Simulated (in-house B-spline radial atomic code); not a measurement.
Spin-orbit splittings of orbital energies (j = l + 1/2 less j = l - 1/2) and ratios of mean radii (lower j over upper j) along the 71-electron series, configuration [Xe] 4f14 5d3. Computed with a B-spline radial code for spherical atoms: Dirac-Hartree-Fock, average of the configuration, finite nuclei.

| ion | Z | splitting of 5p (eV) | radius ratio of 5p | splitting of 5d (eV) | radius ratio of 5d | splitting of 4p (eV) | radius ratio of 4p |
| --- | --- | --- | --- | --- | --- | --- | --- |
| Hg9+ | 80 | 21.205 | 0.93013 | 2.8791 | 0.97906 | 107.14 | 0.92565 |
| Tl10+ | 81 | 23.559 | 0.92971 | 3.3221 | 0.97915 | 114.86 | 0.92392 |
| Pb11+ | 82 | ? | ? | ? | ? | ? | ? |
| Bi12+ | 83 | 28.821 | 0.92847 | 4.3066 | 0.97916 | 131.75 | 0.92036 |
| Po13+ | 84 | 31.747 | 0.92768 | 4.851 | 0.97909 | 140.98 | 0.91853 |
| At14+ | 85 | ? | ? | ? | ? | ? | ? |
| Rn15+ | 86 | 38.239 | 0.9258 | 6.0517 | 0.97885 | 161.12 | 0.91475 |

Task: Fill in the row of Pb11+.

Result: splitting of 5p (eV): 26.095; radius ratio of 5p: 0.92915; splitting of 5d (eV): 3.7975; radius ratio of 5d: 0.97918; splitting of 4p (eV): 123.06; radius ratio of 4p: 0.92215.

Task: Fill in the row of At14+.

Result: splitting of 5p (eV): 34.883; radius ratio of 5p: 0.92678; splitting of 5d (eV): 5.4322; radius ratio of 5d: 0.97899; splitting of 4p (eV): 150.76; radius ratio of 4p: 0.91666.

Task: With what power of Z does the column «splitting of 5d (eV)» change over this range?

Result: A fit of the logarithm of its size against log Z from Z = 80 to 86 has slope 10.25. An unscreened hydrogenic electron would give 4 at low Z; screening and relativity both raise the apparent power.

Run times: 7 timed runs behind this took 1.2 to 2.2 s of wall time each (median 1.4 s), on one thread (processor not recorded).
